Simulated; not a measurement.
Cu(hfac)(PH3) (C5H4CuF6O2P). The state is a singlet with charge 0. Geometry PBE-D4/def2-SVP, basis def2-TZVP.

```json
{"run": "A", "HOMO (eV)": "-5.73", "LUMO (eV)": "-3.12"}
{"run": "B", "HOMO (eV)": "-8.32", "LUMO (eV)": "-1.32"}
{"run": "C", "HOMO (eV)": "-5.56", "LUMO (eV)": "-3.17"}
{"run": "D", "HOMO (eV)": "-7.09", "LUMO (eV)": "-2.33"}
{"run": "E", "HOMO (eV)": "-5.46", "LUMO (eV)": "-3.04"}
```

Single mean-field runs in def2-TZVP are fitted with def2-universal-jkfit.

Q: The runs used BHLYP, BLYP, PBE, PBE0, r2SCAN. Estimate which is which.

A: A r2SCAN (0 % exact exchange); B BHLYP (50 % exact exchange); C PBE (0 % exact exchange); D PBE0 (25 % exact exchange); E BLYP (0 % exact exchange). Exact exchange lowers occupied and raises empty levels; among semilocal functionals meta-GGAs tend to open the gap a little, and such runs are hard to tell apart. The gap grows from 2.39 eV (PBE) to 7.00 eV (BHLYP).

Run times: 5 timed runs behind this (inputs of 19 atoms) took 10 to 14 s of wall time each (median 11 s), on one NVIDIA H100 GPU, with 2 threads of AMD EPYC 7R13. Among them: PBE-D4/def2-TZVP single point, 10 s. The hosts and some GPUs were shared, so the times are rough. The program was a development build.
